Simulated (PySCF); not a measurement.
H₄NSi, SMILES [SiH3][NH] (connectivity only; charge and spin as stated), charge -1, multiplicity 1. Atoms are numbered in the order given.

```xyz
6

N      0.1285    -1.1874     0.0000
Si    -0.0078     0.4645     0.0000
H     -0.7546    -1.6899     0.0000
H     -0.6986     1.1938     1.1660
H      1.3605     1.1109     0.0000
H     -0.6986     1.1938    -1.1660
```
Charge -1, spin multiplicity 1.

Geometry: PBE0-D3(BJ)/def2-TZVPD. The multiplicity is an assumed one; other spin states were not compared. The isomer is the one that the SMILES or the coordinates give; other isomers of the formula were not compared.

Level of theory: HF/def2-TZVPD (PySCF).

Mulliken values depend strongly on the basis, most of all with diffuse functions as here. ESP charges are fitted to the potential on shells at 1.4 to 2.0 van der Waals radii. Atomic charges (e):

```
atom    IAO  ESP fit  Mulliken  meta-Löwdin
----  -----  -------  --------  -----------
N1    -1.22    -1.24     -0.77        -1.07
Si2    0.91     0.74      0.11         0.70
H3     0.19     0.31      0.05         0.13
H4    -0.31    -0.29     -0.13        -0.27
H5    -0.26    -0.22     -0.14        -0.23
H6    -0.31    -0.29     -0.13        -0.27
```
